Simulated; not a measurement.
`[SeH][SiH2][TeH]` + `C=C(F)[SiH3]` → `C=C(F)[SiH2][SeH]` + `[SiH3][TeH]`  (formal exchange of groups at the Se–Si bond)

Gas-phase electronic energies from the program, PBE0-D4/def2-TZVP geometries. CCSD(T)/CBS adds triple-zeta CCSD(T) − MP2 to the extrapolated MP2 energy (def2 sets, frozen cores). DFT in def2-TZVPP. Elements past krypton have def2 core potentials. For Se, Te outer-core shells are correlated without core-valence functions, which leaves a few kJ/mol of doubt a bond. Scalar relativity is left out up to krypton. One conformer a species, not always the lowest.

`[SeH][SiH2][TeH]`:

Cartesian coordinates in Å:
```
Se -1.500 1.015 -0.690
Si 0.338 -0.284 -0.341
Te 1.700 0.758 1.457
H -2.186 -0.022 -1.477
H -0.085 -1.664 0.004
H 1.241 -0.323 -1.519
H 0.491 0.520 2.565
```

`C=C(F)[SiH3]`:

Z-matrix (Å, degrees):
```
Si
C 1 1.877
H 1 1.485 2 109.8
H 1 1.485 2 109.8 3 119.7
H 1 1.483 2 107.6 3 -120.1
F 2 1.354 1 114.2 3 -59.8
C 2 1.323 1 126.7 3 120.2
H 7 1.084 2 121.6 1 180.0
H 7 1.082 2 119.7 1 -0.0
```

`C=C(F)[SiH2][SeH]`:

Z-matrix (Å, degrees):
```
Si
Se 1 2.273
C 1 1.874 2 112.2
H 1 1.483 2 112.3 3 -119.6
H 1 1.482 2 104.3 3 119.7
H 2 1.469 1 92.8 3 62.2
F 3 1.349 1 115.4 2 60.7
C 3 1.325 1 125.1 2 -119.0
H 8 1.084 3 121.8 1 179.8
H 8 1.082 3 119.6 1 -0.3
```

`[SiH3][TeH]`:

```xyz
6

Si    0.485    0.278   -0.330
Te   -1.461    0.184    1.226
H     0.103   -0.141   -1.702
H     0.901    1.702   -0.335
H     1.603   -0.573    0.149
H    -1.631   -1.449    0.993
```

(1) Is it downhill or uphill in electronic energy at CCSD(T)/CBS, and by how much? (Best estimate.)

(2) What do these levels give: ωB97X-V, ωB97M-V, PBE0, SCS-MP2/def2-TZVPP, CCSD/def2-TZVPP, MP2/def2-QZVPP? (Best estimate.)

Largest T1 diagnostic among the species: 0.013.

Answers

(1) The calculation gave: Nearly level: ΔE = +0.01 eV.

(2) Computed: ωB97X-V -0.01, ωB97M-V -0.01, PBE0 -0.01, SCS-MP2/def2-TZVPP 0.00, CCSD/def2-TZVPP -0.02, MP2/def2-QZVPP 0.01 eV.

Wall-clock times of runs on species here (6 to 10 atoms): PBE0-D4/def2-TZVPP single point (4 runs), 1.3 to 4 s each; wB97X-V/def2-TZVPP single point (4 runs), 3.1 to 10 s each; wB97M-V/def2-TZVPP single point (4 runs), 4.3 to 15 s each; MP2/def2-QZVPP single point (4 runs), 7.5 to 30 s each; CCSD(T)/def2-TZVPP single point (4 runs), 20 s to 4.4 min each; PBE0-D4/def2-TZVP vibrational analysis (3 runs), 45 to 94 s each. They ran on 2 to 4 threads of various Arm Neoverse and Intel Xeon processors (where recorded). Some hosts were shared, and the program was a development build.
